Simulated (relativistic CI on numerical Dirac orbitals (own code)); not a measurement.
**What each ingredient does to the levels of Cm87+**

Base calculation: Dirac-Coulomb-Breit CI, KLI orbitals optimised for each configuration, model QED (radiative potential, 1s self-energy scaled to tabulated hydrogen-like ionisation energies), unscaled Slater integrals.

CI space (outside the closed core 1s2): 2s2.2p5, 2s.2p6, 2s2.2p4.3s, 2s2.2p4.3p, 2p6.3s, 2s2.2p4.3d, 2p6.3p, 2p6.3d, 2s.2p5.3s, 2s.2p5.3p, 2s.2p5.3d, 2s2.2p4.4s, 2s2.2p4.4p, 2s2.2p4.4d, 2s2.2p4.4f, 2s2.2p3.3s2, 2s2.2p3.3s.3p, 2s2.2p4.5s, 2s2.2p3.3s.3d, 2s2.2p4.5p, 2s2.2p3.3p2, 2s2.2p4.5d, 2s2.2p4.5f, 2s2.2p4.5g, 2s2.2p3.3p.3d, 2s.2p5.4s, 2s.2p5.4p, 2s.2p4.3s2, 2s2.2p3.3d2, 2s.2p5.4d, 2s.2p5.4f, 2s.2p4.3s.3p, 2s.2p4.3s.3d, 2s.2p4.3p2, 2s.2p4.3p.3d, 2s.2p5.5s. Levels of other configurations are missing.

Variants: (1) Breit term removed. Shifts of the energy above 2s2.2p5 2P°_3/2, in eV, for the lowest level and the first level of each name with at least 55 % of one term (blank where a level changes its place among those of its configuration and J or its character, or is not in the variant):

| Level | Base | Δ(1) |
| --- | --- | --- |
| 2s2.2p5 2P°_3/2 | 0.0 | 0.0 |
| 2s2.2p5 2P°_1/2 | 4844.5 | +51.2 |
| 2s.2p6 2S_1/2 | 5583.7 | +4.2 |
| 2s2.2p4.3s 4P_5/2 | 14135.5 | +39.9 |
| 2s2.2p4.3s 2P_3/2 | 14151.9 | +38.5 |
| 2s2.2p4.3s 2S_1/2 | 14233.8 | +19.1 |
| 2s2.2p4.3p 2P°_1/2 | 14439.8 | +6.6 |
| 2s2.2p4.3p 4D°_7/2 | 15729.9 | +43.9 |
| 2s2.2p4.3d 2D_3/2 | 16028.7 | +23.7 |
| 2s2.2p4.3d 4F_9/2 | 16227.1 | +53.5 |
| 2s2.2p4.3d 2P_1/2 | 16248.1 | +47.3 |
| 2s2.2p4.3s 4P_3/2 | 19009.2 | +82.4 |
| 2s2.2p4.3s 2P_1/2 | 19023.1 | +82.9 |
| 2s2.2p4.3s 2D_5/2 | 19026.5 | +102.1 |

At this charge energies of transitions that change n are usually good to better than 1 %, and those within a shell (Δn = 0) to a few per cent.

Ionisation energy from the two ground configurations alone: base 28175.8 eV; Breit term removed 28231 eV. The NIST ASD value (theoretical) is 28180 eV.

LS names give the leading component of a level, which can be under half, so a name can repeat, a term be missing and a line seem to break the LS rules.

Cost: of two timed runs behind this, the shorter took 1.1 s of wall time and the longer 2.7 s, on one thread (processor not recorded).
